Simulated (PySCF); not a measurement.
Several orderings of computed values.

All species are isolated and taken at one optimised geometry, non-relativistic unless stated. Electronic properties by PySCF.

Dipoles, sizes and rotational constants follow the conformer. The torsions of the flexible species, by atom-mapped SMILES:
- `[CH3:1][CH:2]([CH3:3])[O:4][SiH2:5][SeH:6]`: C1–C2–O4–Si5 -65°, C2–O4–Si5–Se6 -43°, H–Se6–Si5–O4 87°
- `[CH3:1][C:2](=[O:3])[NH:4][SiH2:5][O:6][SiH3:7]`: C1–C2–N4–Si5 -179°, C2–N4–Si5–O6 179°, N4–Si5–O6–Si7 172°
- `[CH2:1]=[C:2]([CH2:3][CH3:4])[CH:5]1[CH2:6][CH2:7]1`: C1–C2–C3–C4 0°, C1–C2–C5–C6 -35°
- `[CH:1]#[C:2][CH2:3][CH2:4][CH:5]([CH3:6])[CH3:7]`: C2–C3–C4–C5 57°, C3–C4–C5–C6 -177°
- `[F:1][CH:2]([F:3])[C@:4]1([C:5]([F:6])([F:7])[F:8])[CH2:9][O:10][BH:11][O:12]1`: F1–C2–C4–C5 -179°, C2–C4–C5–F6 52°
- `[CH3:1][CH2:2][B:3]([O:4][CH3:5])[O:6][CH3:7]`: C1–C2–B3–O4 179°, C2–B3–O4–C5 0°, C2–B3–O6–C7 -179°

The conformers of `C1C[C@H]2C[C@@H](C1)C2` aren't listed.

(1) Rank by electronic spatial extent ⟨r²⟩ about the centre of nuclear charge, highest first (CAM-B3LYP/def2-SVPD at PBE0-D3(BJ)/def2-SVP geometries).
A. `C=C(CC)C1CC1`
B. `CC(=O)N[SiH2]O[SiH3]`
C. `CC(C)O[SiH2][SeH]`
D. `FC(F)[C@]1(C(F)(F)F)COBO1`
E. `[BH3-][O+](C)C`
F. `C(CC(C)C)C#C`

(2) Give the two extremes of that set in Å².

(3) Rank by HOMO energy, highest first (CAM-B3LYP/def2-SVPD at PBE0-D3(BJ)/def2-SVP geometries).
A. `CCB(OC)OC`
B. `CC(C)O[SiH2][SeH]`
C. `FC(F)([C@@]1(OBOC1)C(F)F)F`
D. `C1C[C@H]2C[C@@H](C1)C2`
E. `C#CCCC(C)C`
F. `C=C(CC)C1CC1`

(4) By how much do the two ends of that ranking differ?

(5) Rank by static isotropic polarisability, highest first (CAM-B3LYP/def2-SVPD at PBE0-D3(BJ)/def2-SVP geometries).
A. `CCB(OC)OC`
B. `CC(C)O[SiH2][SeH]`
C. `C1C[C@H]2C[C@@H](C1)C2`
D. `[BH3-][O+](C)C`

(6) Rank by HOMO–LUMO gap, lowest first (CAM-B3LYP/def2-SVPD at PBE0-D3(BJ)/def2-SVP geometries).
A. `CC(=O)N[SiH2]O[SiH3]`
B. `[BH3-][O+](C)C`
C. `C=C(CC)C1CC1`
D. `C1C[C@H]2C[C@@H](C1)C2`
E. `CC(C)O[SiH2][SeH]`
F. `FC(F)[C@]1(C(F)(F)F)COBO1`
G. `CCB(OC)OC`

(7) Rank by lowest triplet excitation (Tamm–Dancoff), lowest first (TDA CAM-B3LYP/def2-SVPD at PBE0-D3(BJ)/def2-SVP geometries).
A. `C=C(CC)C1CC1`
B. `FC(F)[C@]1(C(F)(F)F)COBO1`
C. `[SeH][SiH2]OC(C)C`
D. `C#CCCC(C)C`
E. `CCB(OC)OC`
F. `C1C[C@H]2C[C@@H](C1)C2`

(8) By how much do the two ends of that ranking differ?

(9) Rank by lowest singlet excitation, lowest first (TDDFT CAM-B3LYP/def2-SVPD at PBE0-D3(BJ)/def2-SVP geometries).
A. `CC(=O)N[SiH2]O[SiH3]`
B. `C=C(CC)C1CC1`
C. `[BH3-][O+](C)C`
D. `C1C[C@H]2C[C@@H](C1)C2`
E. `CC(O[SiH2][SeH])C`
F. `C#CCCC(C)C`
G. `FC(F)[C@]1(C(F)(F)F)COBO1`

Answers

(1) B (1800 bohr²), D (1579 bohr²), C (1508 bohr²), F (992 bohr²), A (980 bohr²), E (335 bohr²).

(2) `[BH3-][O+](C)C`: 94 Å²; `CC(=O)N[SiH2]O[SiH3]`: 504 Å².

(3) F (-7.96 eV), B (-8.43 eV), E (-9.01 eV), D (-9.29 eV), A (-9.58 eV), C (-10.61 eV).

(4) By 2.65 eV, between `C=C(CC)C1CC1` and `FC(F)[C@]1(C(F)(F)F)COBO1`.

(5) B (95.9 au), C (76.4 au), A (71.7 au), D (50.4 au).

(6) E (8.97 eV), C (9.39 eV), A (9.98 eV), B (10.25 eV), G (10.51 eV), D (10.64 eV), F (11.58 eV).

(7) A (4.13 eV), C (4.94 eV), D (5.35 eV), B (7.32 eV), E (7.48 eV), F (7.64 eV).

(8) By 3.51 eV, between `C1C[C@H]2C[C@@H](C1)C2` and `C=C(CC)C1CC1`.

(9) E (5.37 eV), A (5.72 eV), F (6.49 eV), B (6.60 eV), C (7.51 eV), D (7.82 eV), G (8.34 eV).

Timing: 8 timed runs behind this (TDDFT CAM-B3LYP/def2-SVPD; inputs of 13 to 19 atoms) took 33 s to 10 min of wall time each (median 3.1 min), on 1 to 2 threads of various AMD EPYC and Intel Xeon processors (where recorded). Some hosts were shared with other jobs.
